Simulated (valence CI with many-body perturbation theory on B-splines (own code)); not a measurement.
Level structure of Th XIX

Level of theory: configuration interaction combined with many-body perturbation theory (CI+MBPT): four valence electrons over a frozen Dirac-Fock core [Xe] 4f14, radial functions for each j: 7 s, 7 p, 8 d, 6 f, 4 g, 1 h, with the one-electron correlation potential Σ1, the two-electron term Σ2, the three-electron term Σ3, Breit, model QED; selected CI, second order for the rest, scaled by the run's own slope (own B-spline code, finite nucleus).

No measured levels were compared; by estimate terms of the open shell hold to 2 to 4 % of their energy, and close levels can change places. Excitations out of the core, of the other parity, are not computed and may begin above about 71.3 eV (a cautious bound); beyond it only levels of the ground parity were kept, without lifetimes.

Levels 46 to 72 of 72, with energies above the lowest level, (5d3/2^4) J=0. "Leading %" is the weight of the configuration and term that name the level; weights of strongly mixed levels are sums over their largest components and can fall short. In the jj column 3d3/2^4 stands for four electrons in 3d with j = 3/2.

```csv
No.,Configuration,Term,J,E (cm⁻¹),Leading %,Leading jj,g
46,5d3.6s,3P,0,893060,99,5d3/2^2 5d5/2 6s (99 %),
47,5d3.6s,5P,3,914640,54,5d3/2^2 5d5/2 6s (82 %),1.471
48,5d3.6s,3P,2,925110,34,5d3/2^2 5d5/2 6s (91 %),1.141
49,5d3.6s,5F,4,937160,51,5d3/2 5d5/2^2 6s (92 %),1.205
50,5d3.6s,5F,5,942740,52,5d3/2 5d5/2^2 6s (92 %),1.223
51,5d3.6s,3F,3,943260,44,5d3/2 5d5/2^2 6s (96 %),1.011
52,5d3.6s,3F,4,952480,50,5d3/2 5d5/2^2 6s (98 %),1.056
53,5d3.6s,5P,2,952520,34,5d3/2 5d5/2^2 6s (98 %),1.348
54,5d3.6s,3P,1,953370,37,5d3/2 5d5/2^2 6s (97 %),1.460
55,5d3.6s,3D,3,959820,42,5d3/2 5d5/2^2 6s (84 %),1.323
56,5d3.6s,3H,6,959820,99,5d3/2 5d5/2^2 6s (99 %),1.165
57,5d3.6s,3P,1,960390,54,5d3/2 5d5/2^2 6s (97 %),1.188
58,5d3.6s,3P,0,963310,99,5d3/2 5d5/2^2 6s (99 %),
59,5d3.6s,1H,5,966970,64,5d3/2 5d5/2^2 6s (98 %),1.016
60,5d3.6s,3P,2,967580,31,5d3/2 5d5/2^2 6s (91 %),1.140
61,5d3.6s,3D,3,971350,46,5d3/2 5d5/2^2 6s (95 %),1.237
62,5d3.6s,3F,4,974570,81,5d3/2 5d5/2^2 6s (97 %),1.208
63,5d3.6s,3F,2,976780,37,5d3/2 5d5/2^2 6s (96 %),0.972
64,5d3.6s,1F,3,980610,67,5d3/2 5d5/2^2 6s (94 %),1.011
65,5d3.6s,3D,1,1004100,70,5d3/2 5d5/2^2 6s (89 %),0.676
66,5d3.6s,3D,2,1004400,40,5d3/2 5d5/2^2 6s (81 %),1.228
67,5d3.6s,3G,5,1014000,54,5d5/2^3 6s (94 %),1.221
68,5d3.6s,3F,4,1023100,33,5d5/2^3 6s (98 %),1.081
69,5d3.6s,3D,2,1039900,35,5d5/2^3 6s (82 %),1.264
70,5d3.6s,3D,1,1041800,49,5d5/2^3 6s (89 %),0.878
71,5d3.6s,3D,3,1054600,62,5d5/2^3 6s (92 %),1.290
72,5d3.6s,1D,2,1060600,45,5d5/2^3 6s (92 %),1.033
```

Timing: the calculation behind this took 5.2 min of wall time on one thread of Intel Xeon at 2.3 GHz. The host was shared with other jobs, which can slow a run.
